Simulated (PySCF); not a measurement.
Correlation energy of Tl (thallium, neutral)

[Xe] 4f14 5d10 6s1 6p1 6d1, one real determinant (an excited configuration). All numbers are calculated (PySCF 2.14, the spin-free X2C one-electron Hamiltonian (Gaussian nucleus), in aug-cc-pVQZ-DK3 (10s9p7d4f2g, 118 functions)). Frozen: [Xe] 4f14 5d10; 3 electrons correlated.

```json
{"level": "CCSD", "correlation energy (mhartree)": "-9.05"}
{"level": "(T)", "correlation energy (mhartree)": "-0.44"}
{"level": "CCSD(T)", "correlation energy (mhartree)": "-9.49"}
```

Diagnostics: T1 = 0.023, D1 = 0.0531, largest double amplitude 0.170.

The real determinant used has ⟨L²⟩ near 8 against 12 for a pure F term, so it mixes terms. Spin-orbit coupling, absent here, splits the open shell strongly. The outer electron is Rydberg-like, and this basis confines it to a smaller radius and binds it less than a complete one would. A double-excitation amplitude exceeds 0.15, a sign of near-degeneracy.

Cost of the coupled-cluster step: about 16 core-seconds, for 3 correlated electrons.

Iterations:

```
CC2 = 0
CCSD nocc = (np.int64(3), np.int64(0)), nmo = (79, 79)
frozen orbitals [[0, 1, 2, 3, 4, 5, 6, 7, 8, 9, 10, 11, 12, 13, 14, 15, 16, 17, 18, 19, 20, 21, 22, 23, 24, 25, 26, 27, 28, 29, 30, 31, 32, 33, 34, 35, 36, 37, 38], [0, 1, 2, 3, 4, 5, 6, 7, 8, 9, 10, 11, 12, 13, 14, 15, 16, 17, 18, 19, 20, 21, 22, 23, 24, 25, 26, 27, 28, 29, 30, 31, 32, 33, 34, 35, 36, 37, 38]]
max_cycle = 100
direct = 0
conv_tol = 1e-08
conv_tol_normt = 1e-06
diis_space = 8
diis_start_cycle = 0
Init t2, MP2 energy = -0.00531711835184322
Init E_corr(UCCSD) = -0.00531711836033065
cycle = 1  E_corr(UCCSD) = -0.00708487114001669  dE = -0.00176775278  norm(t1,t2) = 0.0320662
cycle = 2  E_corr(UCCSD) = -0.00780492698234491  dE = -0.000720055842  norm(t1,t2) = 0.0180307
cycle = 3  E_corr(UCCSD) = -0.0085402817499235  dE = -0.000735354768  norm(t1,t2) = 0.0115787
cycle = 4  E_corr(UCCSD) = -0.00852946699906793  dE = 1.08147509e-05  norm(t1,t2) = 0.00620498
cycle = 5  E_corr(UCCSD) = -0.00863051052576193  dE = -0.000101043527  norm(t1,t2) = 0.00548381
cycle = 6  E_corr(UCCSD) = -0.00870815861758539  dE = -7.76480918e-05  norm(t1,t2) = 0.00489341
cycle = 7  E_corr(UCCSD) = -0.00875519998333893  dE = -4.70413658e-05  norm(t1,t2) = 0.00608261
cycle = 8  E_corr(UCCSD) = -0.00907007620671558  dE = -0.000314876223  norm(t1,t2) = 0.00367483
cycle = 9  E_corr(UCCSD) = -0.00901491476383409  dE = 5.51614429e-05  norm(t1,t2) = 0.000978394
cycle = 10  E_corr(UCCSD) = -0.00905297493602696  dE = -3.80601722e-05  norm(t1,t2) = 0.000361866
cycle = 11  E_corr(UCCSD) = -0.00904909650996067  dE = 3.87842607e-06  norm(t1,t2) = 4.86367e-05
cycle = 12  E_corr(UCCSD) = -0.00904944320322904  dE = -3.46693268e-07  norm(t1,t2) = 1.28108e-05
cycle = 13  E_corr(UCCSD) = -0.0090494281576092  dE = 1.50456198e-08  norm(t1,t2) = 1.40916e-05
cycle = 14  E_corr(UCCSD) = -0.0090492797649076  dE = 1.48392702e-07  norm(t1,t2) = 1.1404e-05
cycle = 15  E_corr(UCCSD) = -0.00904932695583113  dE = -4.71909235e-08  norm(t1,t2) = 1.48166e-05
cycle = 16  E_corr(UCCSD) = -0.00904932062706015  dE = 6.32877099e-09  norm(t1,t2) = 6.96652e-06
cycle = 17  E_corr(UCCSD) = -0.00904934158878971  dE = -2.09617296e-08  norm(t1,t2) = 1.12019e-05
cycle = 18  E_corr(UCCSD) = -0.00904935437715672  dE = -1.2788367e-08  norm(t1,t2) = 1.59396e-06
cycle = 19  E_corr(UCCSD) = -0.0090493501409073  dE = 4.23624942e-09  norm(t1,t2) = 9.88159e-07
UCCSD converged
E(UCCSD) = -20241.26238757434  E_corr = -0.009049350140907297
UCCSD(T) correction = -0.000436369462163838
```

The reference is one real determinant that mixes LS terms of this configuration.
